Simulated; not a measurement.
Results of a calculation; reference values are marked as such.
Species: U II. Configuration: [Rn] 5f3 7s2. Code: a radial shooting solver on a logarithmic mesh with Libxc functionals. Model: scalar-relativistic Kohn-Sham, r2SCAN, spin-polarised, spherical densities, finite nucleus; open shells are filled with parallel spins first (spin-orbit coupling, left out, can overturn this in heavy ions); meta-GGA in the generalised Kohn-Sham scheme; Fermi nuclear charge, rms radius 5.8571 fm.

Normalised radial functions P(r) = r R(r), r in bohr:

r,7s up,5f down
0.0006411,0.0183,0.0000
0.0007524,0.0204,0.0000
0.0008829,0.0226,0.0000
0.001028,0.0249,0.0000
0.001206,0.0275,0.0000
0.001416,0.0302,0.0000
0.001661,0.0330,0.0000
0.001949,0.0359,0.0000
0.002288,0.0388,0.0000
0.002663,0.0414,0.0000
0.003125,0.0439,0.0000
0.003667,0.0460,0.0000
0.004304,0.0475,0.0000
0.00505,0.0481,0.0000
0.005927,0.0475,0.0000
0.0069,0.0454,0.0000
0.008097,0.0414,0.0001
0.009502,0.0351,0.0001
0.01115,0.0261,0.0002
0.01309,0.0145,0.0003
0.01536,0.0002,0.0005
0.01802,-0.0162,0.0009
0.02098,-0.0327,0.0016
0.02462,-0.0495,0.0027
0.02889,-0.0634,0.0046
0.0339,-0.0713,0.0078
0.03978,-0.0702,0.0130
0.04669,-0.0574,0.0211
0.05435,-0.0335,0.0328
0.06378,0.0022,0.0512
0.07485,0.0431,0.0776
0.08784,0.0799,0.1140
0.1031,0.1002,0.1615
0.121,0.0931,0.2195
0.1408,0.0563,0.2812
0.1653,-0.0081,0.3458
0.1939,-0.0803,0.3988
0.2276,-0.1318,0.4252
0.2671,-0.1354,0.4091
0.3134,-0.0791,0.3374
0.3648,0.0174,0.2133
0.4282,0.1271,0.0301
0.5024,0.1962,-0.1897
0.5896,0.1849,-0.4181
0.6919,0.0859,-0.6220
0.812,-0.0694,-0.7728
0.9529,-0.2211,-0.8541
1.109,-0.3043,-0.8659
1.302,-0.2883,-0.8202
1.528,-0.1624,-0.7312
1.793,0.0410,-0.6171
2.104,0.2671,-0.4943
2.469,0.4606,-0.3766
2.874,0.5787,-0.2778
3.373,0.6154,-0.1916
3.958,0.5647,-0.1272
4.645,0.4500,-0.0793
5.451,0.3093,-0.0450
6.396,0.1810,-0.0228
7.446,0.0923,-0.0105
8.738,0.0373,-0.0040
10.25,0.0122,-0.0013
12.03,0.0032,-0.0003

7s up: eigenvalue -10.092 eV, 6 radial nodes at r = 0.0154, 0.0632, 0.162, 0.356, 0.759, 1.74 bohr, <r> = 3.69 bohr, 90 % of the charge inside 5.27 bohr. 5f down (empty): eigenvalue -9.138 eV, 1 radial node at r = 0.438 bohr, <r> = 1.49 bohr, 90 % of the charge inside 2.44 bohr.

The calculation behind this took 0.32 s (wall time) on one thread (processor not recorded).
